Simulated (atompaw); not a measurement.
## Building the PAW (atompaw) potential for lanthanum (La) (PBEsol, scalar-relativistic).

Input for atompaw 4.2.0.5:

```
La 57
GGA-PBESOL scalarrelativistic loggrid 2001 logderivrange -5 5 251
6 6 5 4 0 0
6 1 0
5 2 1
4 3 0
0 0 0
c
c
c
c
v
v
c
c
c
v
v
c
c
v
v
3
3.00 3.00 2.40 1.55
n
n
y
2.3
n
y
0.55
n
custom rrkj vanderbiltortho sinc
bessel
2.15
2.30
2.90
3.00
3.00
3.00
1.70
1.70
PWSCFOUT
UPFDX 0.0125d0 UPFXMIN -7.d0 UPFZMESH 57.d0
END
```

Command:

```bash
atompaw < La.input > La.log
```

Resulting log (summary file):

```
Completed calculations for La (AE)

 Exchange-correlation type: GGA, Perdew-Burke-Ernzerhof modified (PBEsol)

 Radial integration grid is logarithmic
 r0 =   1.1779470E-04 h =   6.7142977E-03   n =      2001 rmax =   8.0000000E+01

 Scalar relativistic calculation

 AEatom converged in  34 iterations
   nz     =  57.00
   delta  =       5.168336378255E-14

 All Electron Orbital energies:
  n  l      occupancy      energy
  1  0      2.0000000E+00 -2.8469425E+03
  2  0      2.0000000E+00 -4.5322780E+02
  3  0      2.0000000E+00 -9.6924625E+01
  4  0      2.0000000E+00 -1.9559453E+01
  5  0      2.0000000E+00 -2.8626323E+00
  6  0      2.0000000E+00 -2.7232858E-01
  2  1      6.0000000E+00 -4.0626212E+02
  3  1      6.0000000E+00 -8.1929634E+01
  4  1      6.0000000E+00 -1.4682352E+01
  5  1      6.0000000E+00 -1.6463202E+00
  6  1      0.0000000E+00 -9.8381899E-02
  3  2      1.0000000E+01 -6.0374086E+01
  4  2      1.0000000E+01 -7.6269631E+00
  5  2      1.0000000E+00 -2.2804356E-01
  4  3      0.0000000E+00 -3.2255062E-01

 Total energy
   Total                    :   -16980.00899621036297

 ---
 Completed calculations for La (SC)

 Exchange-correlation type: GGA, Perdew-Burke-Ernzerhof modified (PBEsol)

 Radial integration grid is logarithmic
 r0 =   1.1779470E-04 h =   6.7142977E-03   n =      2001 rmax =   8.0000000E+01

 Scalar relativistic calculation

 SCatom converged in   4 iterations
   nz     =  57.00
   delta  =       7.210969424476E-15

 Valence Electron Orbital energies:
  n  l      occupancy      energy
   5  0      2.0000000E+00 -2.8626323E+00
   6  0      2.0000000E+00 -2.7232858E-01
   5  1      6.0000000E+00 -1.6463202E+00
   6  1      0.0000000E+00 -9.8381898E-02
   5  2      1.0000000E+00 -2.2804356E-01
   4  3      0.0000000E+00 -3.2255062E-01

 Total energy
   Total                    :   -16980.00899618350741
   Valence                  :     -451.24994534121299

 PAW parameters:
       lmax =            3
         rc =    3.0002549468383508
        irc =         1512
   rc_shape =    3.0002549468383508
    rc_vloc =    2.4039559782410538
    rc_core =    1.5537316313131304
   Vloc: truncated form - Vps(r)=A.sin(qr)/r for r<rc
   Projector type: RRKJ pseudization + Vanderbilt ortho.
   Sinc^2 compensation charge shape zeroed at rc

 Number of basis functions     8
 No.   n  nodes  l      Energy         Cp coeff         Occ
  1    5    4    0   -0.2862632E+01  0.4735100E+01  0.2000000E+01
  2    6    5    0   -0.2723286E+00 -0.3094088E+02  0.2000000E+01
  3    5    3    1   -0.1646320E+01 -0.1493785E+01  0.6000000E+01
  4    6    4    1   -0.9838190E-01 -0.5809615E+01  0.0000000E+00
  5    5    2    2   -0.2280436E+00  0.1661782E+01  0.1000000E+01
  6  999    3    2    0.2300000E+01  0.2538133E+01  0.0000000E+00
  7    4    0    3   -0.3225506E+00 -0.2883367E+01  0.0000000E+00
  8  999    1    3    0.5500000E+00 -0.6638181E+01  0.0000000E+00

 Eigenvalues of overlap operator (in the basis of projectors):
    1        1.26039450E-01
    2        1.86047762E-01
    3        2.12347866E+00
    4        4.73879072E+00
    5        6.09362141E+00
    6        2.07582731E+01
    7        3.52114124E+01
    8        1.89708245E+02

 Orbital leakage outside PAW augmentation regions
   orb  is_core?  %out_of_sphere
   1 0    T           0.00
   2 0    T           0.00
   3 0    T           0.00
   4 0    T           0.00
   5 0    F           1.15
   6 0    F          84.55
   2 1    T           0.00
   3 1    T          -0.00
   4 1    T           0.00
   5 1    F           4.57
   6 1    F          95.07
   3 2    T           0.00
   4 2    T           0.00
   5 2    F          41.81
   4 3    F           2.40

 Summary of PAW energies
   Total valence energy     :   -451.24999576784876
   Smooth energy            :     -0.60120664033255
   One center               :   -450.64878912751618
   Smooth kinetic           :     16.59226210687899
   Vloc energy              :     -3.87338214854260
   Smooth exch-corr         :    -15.24378601189438
   One-center xc            :   -384.32567888207302
```

The run took about 13 s on one core of a shared server CPU.
